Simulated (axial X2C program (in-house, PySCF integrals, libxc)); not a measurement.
## Testing model relations on LvO⁻

A bond curve at the LDA level, two-component, was computed with an axial X2C code built on PySCF integrals (basis Lv dyall-acv3z [15s17p12d9f1g], O dyall-av3z [7s6p3d2f] (cores contracted in-house)) for the state Ω = 3/2 (⟨Sz⟩ = 0.54, ⟨Lz⟩ = 0.96 at LDA). Its fit gives Re = 2.1919 Å, ωe = 491.9 cm⁻¹, ωexe = 2.6 cm⁻¹ and αe = 1.586e-03 cm⁻¹; the masses are 293.0000 and 15.9949 u. Two-component means X2C with spin–orbit coupling and atomic mean-field Coulomb and Gaunt terms.

Question: Find the reduced mass, Be and the force constant.

Answer: From the LDA values: μ = 15.1669 u. Be = 16.8576/(μ Re²) = 0.2313 cm⁻¹. k = 5.8918×10⁻⁷ μ ωe² = 2.16 mdyn/Å.

Question: Estimate the centrifugal constant by the Kratzer relation.

Answer: D = 4Be³/ωe² = 2.05e-07 cm⁻¹.

Question: A Morse curve ties αe to the other constants (Pekeris). How well does that hold?

Answer: αe(Morse) = 6Be²/ωe × (√(ωexe/Be) − 1) = 1.536e-03 cm⁻¹; the LDA curve gives 1.586e-03 cm⁻¹, a ratio of 0.97.

Question: Where do the fundamental and the first overtone lie?

Answer: ν(1←0) = ωe − 2ωexe = 486.7 cm⁻¹; ν(2←0) = 2ωe − 6ωexe = 968.2 cm⁻¹.

The state is a single determinant with fixed occupations, the lowest that a limited PBE0 search found. Density functionals use the spin component along the axis (collinear). The functionals have no current-density term, which raises determinants with orbital currents, atoms included. The highest occupied level of some functionals is positive through self-interaction error; at Hartree–Fock it is bound.

Run time: the calculation behind this (2 atoms in its input) took 6.5 s (wall time) on one thread of Arm Neoverse V1. The host was shared with other jobs.
